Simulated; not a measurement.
Si10Ge19H36 nanodot, form with Ge on sites drawn at random (charge 0, multiplicity 1)

Method: PBE-D3(BJ)/def2-SVP.

The HOMO comes out as -6.00 eV and the dipole moment is 0.11 D. The LUMO is -2.17 eV, the HOMO–LUMO gap is 3.82 eV and the vertical ionisation energy (Delta-SCF) comes out as 7.32 eV. The total energy comes out as -42367.0620 Ha.

```xyz
65

Si     0.0120    -0.0146     0.0037
Ge    -1.3739    -1.4134     1.3896
Ge    -1.3903     1.3600    -1.3874
Si     1.3829    -1.3788    -1.3414
Ge     1.3918     1.3735     1.4035
Ge    -2.8014    -2.8114    -0.0452
Si    -2.7892    -0.0336    -2.7676
Ge    -2.8078    -0.0249     2.8308
Ge    -2.8018     2.7951     0.0302
Ge     0.0221    -2.8054    -2.7272
Si     0.0163    -2.8163     2.7660
Ge     0.0076     2.7858    -2.8260
Ge    -0.0296     2.8111     2.8077
Si     2.7777    -2.7128     0.0141
Ge     2.7894    -0.0474    -2.7766
Si     2.7687    -0.0361     2.7874
Ge     2.8256     2.7959    -0.0044
Si    -4.1637    -1.4754    -1.5087
Ge    -4.2339     1.5049     1.5485
Si    -1.4969    -4.2076    -1.5004
Ge    -1.5074    -1.5206    -4.1551
Ge    -1.5294     1.5127     4.2512
Si    -1.5046     4.1876     1.5001
Ge     1.5283    -4.1619     1.4716
Ge     1.4796    -1.5253     4.1686
Ge     1.5194     1.4641    -4.2347
Ge     1.5200     4.2140    -1.5241
Si     4.1271    -1.4549     1.4855
Ge     4.2366     1.4987    -1.5364
H     -3.7156    -3.6868     0.8679
H     -3.6463     0.8634    -3.6317
H     -3.6857    -0.9730     3.7079
H     -3.6819     3.6859    -0.9025
H      0.9624    -3.6760    -3.6183
H     -0.8720    -3.6961     3.6152
H     -0.9321     3.6650    -3.7106
H      0.8999     3.7090     3.6837
H      3.6618    -3.5445    -0.8877
H      3.6578    -1.0146    -3.6420
H      3.6337     0.8423     3.6620
H      3.7102     3.6854     0.9259
H     -4.8632    -2.4108    -2.4666
H     -5.2181    -0.7267    -0.7393
H     -5.3926     0.7843     0.8095
H     -4.8641     2.5096     2.5619
H     -2.4340    -4.8394    -2.5021
H     -0.8069    -5.3126    -0.7485
H     -2.4944    -2.5386    -4.8047
H     -0.7678    -0.7789    -5.3001
H     -2.5444     2.5050     4.8974
H     -0.7692     0.7920     5.3968
H     -2.4617     4.8694     2.4486
H     -0.7557     5.2551     0.7489
H      0.8097    -5.2984     0.6982
H      2.5373    -4.8229     2.4596
H      0.7151    -0.7679     5.2869
H      2.4737    -2.5102     4.8566
H      0.7758     0.7210    -5.3772
H      2.5393     2.4478    -4.8862
H      0.7714     5.3548    -0.7841
H      2.5226     4.8688    -2.5235
H      4.8109    -2.4285     2.4167
H      5.1960    -0.6864     0.7558
H      5.4192     0.7902    -0.8246
H      4.8336     2.5004    -2.5727
```
